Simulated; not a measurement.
A set of 12 reactions (hydrolysis), with CCSD(T)/CBS values in kJ/mol:

```csv
reaction,ΔE
`BC(=O)N=C` + H₂O → `BC(=O)O` + `C=N`,-30.8
`COB(C)OC` + H₂O → `COB(C)O` + CH₃OH,6.0
`NC(N)(N)[SiH3]` + H₂O → `NC(N)(O)[SiH3]` + NH₃,-3.1
`C[O][AlH][Cl]` + H₂O → `[OH][AlH][Cl]` + CH₃OH,0.2
`CC[Si]Cl` + H₂O → `O[Si]Cl` + `CC`,-159.0
`FB(F)F` + H₂O → `OB(F)F` + H–F,9.1
`[F][In]([F])[SH]` + H₂O → `[OH][In]([F])[SH]` + H–F,21.1
`[NH2][Al]([NH2])[Br]` + H₂O → `[NH2][Al]([OH])[Br]` + NH₃,-41.5
`CC[SiH2]SC` + H₂O → `CC[SiH2]O` + CH₃SH,-25.2
`C/C(S)=C/N` + H₂O → `C/C(S)=C/O` + NH₃,24.2
`N[SiH](Cl)CCl` + H₂O → `N[SiH](O)CCl` + HCl,1.8
`C[SiH](Cl)CCl` + H₂O → `C[SiH](O)Cl` + `CCl`,-101.6
```

Computed with an electronic-structure code on PBE0-D4/def2-TZVP structures; ΔE is electronic, products minus reactants. CCSD(T)/CBS adds triple-zeta CCSD(T) − MP2 to the extrapolated MP2 energy (def2 sets, frozen cores). Small cases extrapolate CCSD(T) itself. Double bonds are as drawn, so ΔE can hold a change between cis and trans. Functionals use def2-TZVPP. B3LYP here is the variant with VWN-RPA as its local correlation; programs differ in this. def2 core potentials past Kr. For Br, In outer-core shells are correlated without core-valence functions, which leaves a few kJ/mol of doubt a bond. Scalar relativity is left out up to krypton. One conformer a species, not always the lowest. Close contacts that the SMILES don't draw, and that count in the energies: O···B 1.66 Å in `BC(=O)N=C`.

(1) Give the mean, mean absolute and largest difference (level minus CCSD(T)/CBS, kJ/mol) for: PBE-D4, r2SCAN-D4, PBE0-D4, B3LYP-D4, ωB97X-V, B2PLYP, PBE0, B3LYP, MP2/def2-TZVPP, CCSD(T)/def2-TZVPP, HF/def2-QZVPP, MP2/def2-QZVPP, SCS-MP2/def2-QZVPP, MP2/CBS(def2). (An estimate is asked.)

The largest T1 diagnostic in the set is 0.019, for `BC(=O)O` (customary mark 0.02).

CCSD(T)/CBS is a level of theory with its own doubt, and the functionals carry their triple-zeta basis error, so these figures describe this set and don't rank the functionals.

Answers

(1) The program gave:
| level | mean | mean absolute | largest |
| --- | --- | --- | --- |
| PBE-D4 | 2.4 | 4.7 | 19.2 |
| r2SCAN-D4 | -1.8 | 4.9 | 10.9 |
| PBE0-D4 | 1.7 | 3.6 | 11.8 |
| B3LYP-D4 | -2.3 | 3.5 | -9.0 |
| ωB97X-V | -3.0 | 4.2 | -7.9 |
| B2PLYP | -5.3 | 6.3 | -14.7 |
| PBE0 | -0.9 | 3.6 | 9.6 |
| B3LYP | -6.8 | 8.5 | -18.0 |
| MP2/def2-TZVPP | -0.8 | 2.2 | 5.3 |
| CCSD(T)/def2-TZVPP | -2.6 | 2.7 | -5.7 |
| HF/def2-QZVPP | -12.1 | 15.9 | -44.5 |
| MP2/def2-QZVPP | 0.8 | 2.3 | 7.5 |
| SCS-MP2/def2-QZVPP | -2.3 | 2.6 | -7.3 |
| MP2/CBS(def2) | 1.8 | 2.9 | 8.7 |

Wall times of runs on species here (2 to 15 atoms): PBE-D4/def2-TZVPP single point (33 runs), 0.2 to 3.6 s each on 2 to 4 threads, plus one NVIDIA H100 GPU for 2 of the runs; r2SCAN-D4/def2-TZVPP single point (33 runs), 0.45 to 7 s each on 2 to 4 threads, plus one NVIDIA H100 GPU for 2 of the runs; CCSD(T)/def2-QZVPP single point (14 runs), 0.75 s to 4.8 min each on 2 to 4 threads, plus one NVIDIA H100 GPU for one of the runs; PBE0-D4/def2-TZVP vibrational analysis (24 runs), 0.8 s to 2.5 min each on 2 to 4 threads. They ran on various AMD EPYC, Arm Neoverse and Intel Xeon processors (where recorded). Some hosts and some GPUs were shared, so the times are rough. The program was a development build.
